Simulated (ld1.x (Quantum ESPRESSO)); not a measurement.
**Building the TM potential for Fr (PBE, scalar-relativistic).**

- Element: francium (Fr)
- Generator: ld1.x (Quantum ESPRESSO) 7.5
- Type: norm-conserving Troullier–Martins (Kleinman–Bylander form)
- Functional: PBE
- Relativity: scalar-relativistic
- Frozen core: [Xe] 4f14 5d10
- Valence charge: 9
- Reference configuration: 6s2 6p6 6d0 7s0.5 7p0.5
- Partial waves: 6s (bound): rc 1.80 bohr; 6p (bound): rc 2.25 bohr; 6d (bound, empty): rc 4.20 bohr
- Local potential: all-electron potential smoothed inside 3.25 bohr (lloc = -2)
- Core correction: none

Occupied shells without a wave of their own: 7p, 7s. They enter only through the test configuration that unscreens the potential.

Problem. Does the generator finish with these settings?

Solution. Yes, a potential is produced.

Problem. Estimate the cutoffs (Ry, on a coarse ladder) from which the occupation-weighted sum of valence levels, in a spherical-Bessel basis at the reference potential, stays within 10 and 1 mRy of its value at 400 Ry.

Solution. 35 Ry and 70 Ry.

Problem. Does the potential have ghost states?

Solution. No extra level below or beside the all-electron valence levels (s, p, d, f tested).

Problem. Which valence shell sets the plane-wave cutoff?

Solution. 6s: its level needs 45 Ry to come within 1 mRy, against 30 Ry for 6p.

Problem. Tests: 6s2 6p6 6d0 7s1 7p0; 6s2 6p6 6d0 7s0 7p0; 6s2 6p6 6d0 7s0.5 7p0; 6s2 6p6 6d0 7s0 7p1; 6s2 6p6 6d1 7s0 7p0; 6s2 6p6 6d0.5 7s0.5 7p0; 6s1 6p6 6d0 7s1 7p0. Which has the largest error in its energy relative to the reference configuration, and how large is it?

Solution. 6s1 6p6 6d0 7s1 7p0, with +130 meV (all-electron minus pseudo) on +32.52 eV.

Cost: the calculation behind this took 3.3 s of wall time on one thread (processor not recorded).
